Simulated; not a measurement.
Consider the substitution at a C–S bond: `CS/C(C)=C/C(C)=O` + `[OH][Sn][Cl]` → `CC1=CC(C)=[O+][Sn-]([Cl])[O]1` + CH₃SH.

Calculated with an electronic-structure code (gas phase, PBE0-D4/def2-TZVP geometries, no zero-point term in ΔE). CCSD(T)/CBS is the MP2 limit (def2-TZVPP, def2-QZVPP) plus CCSD(T) − MP2 in def2-TZVPP, frozen cores. This one scheme is used for every species. DFT in def2-TZVPP. B3LYP here is the variant with VWN-RPA as its local correlation; programs differ in this. def2 core potentials past Kr. For Sn outer-core shells are correlated without core-valence functions, which leaves a few kJ/mol of doubt a bond. One conformer a species, not always the lowest.

```json
{"level": "B3LYP-D4", "ΔE (kcal/mol)": "-28.1", "difference from CCSD(T)/CBS": "-2.2"}
{"level": "ωB97X-V", "ΔE (kcal/mol)": "-28.9", "difference from CCSD(T)/CBS": "-3.0"}
{"level": "ωB97M-V", "ΔE (kcal/mol)": "-28.1", "difference from CCSD(T)/CBS": "-2.2"}
{"level": "r2SCAN", "ΔE (kcal/mol)": "-27.3", "difference from CCSD(T)/CBS": "-1.4"}
{"level": "MP2/def2-TZVPP", "ΔE (kcal/mol)": "-23.8", "difference from CCSD(T)/CBS": "2.1"}
{"level": "CCSD/def2-TZVPP", "ΔE (kcal/mol)": "-26.7", "difference from CCSD(T)/CBS": "-0.8"}
{"level": "CCSD(T)/def2-TZVPP", "ΔE (kcal/mol)": "-26.0", "difference from CCSD(T)/CBS": "-0.1"}
{"level": "HF/def2-QZVPP", "ΔE (kcal/mol)": "-33.3", "difference from CCSD(T)/CBS": "-7.4"}
{"level": "SCS-MP2/def2-QZVPP", "ΔE (kcal/mol)": "-24.1", "difference from CCSD(T)/CBS": "1.8"}
{"level": "HF/CBS(def2)", "ΔE (kcal/mol)": "-33.3", "difference from CCSD(T)/CBS": "-7.4"}
{"level": "CCSD(T)/CBS", "ΔE (kcal/mol)": "-25.9", "difference from CCSD(T)/CBS": "0"}
```

Largest T1 diagnostic among the species: 0.017.

The D4 term adds −1.9 kcal/mol with B3LYP and −1.1 kcal/mol with PBE0; it sums over pairs of atoms, weighted by their polarisabilities, and B3LYP, whose exchange is more repulsive, gets the larger term. In def2-TZVPP, CCSD(T) changes the Hartree–Fock value by +7.3 kcal/mol (the triples alone add +0.8 kcal/mol) and MP2 changes it by +9.5 kcal/mol.

CCSD(T)/CBS has its own doubt, a few kJ/mol and more with outer-core shells, so smaller differences from it don't rank the levels.

Wall times of runs on species here (4 to 18 atoms): B97M-V/def2-TZVPP single point (3 runs), 0.9 to 7.5 s each on 4 to 5 threads, plus one NVIDIA H100 GPU for one of the runs; wB97M-V/def2-TZVPP single point (4 runs), 1.1 to 18 s each on 2 to 5 threads, plus one NVIDIA H100 GPU for 2 of the runs; MP2/def2-QZVPP single point (2 runs), 13 to 15 s each on one NVIDIA H100 GPU, with 2 to 5 threads; CCSD(T)/def2-QZVPP single point (2 runs), 14 to 78 s each on 4 threads. They ran on various AMD EPYC, Arm Neoverse and Intel Xeon processors. The hosts and some GPUs were shared, and the program was a development build.
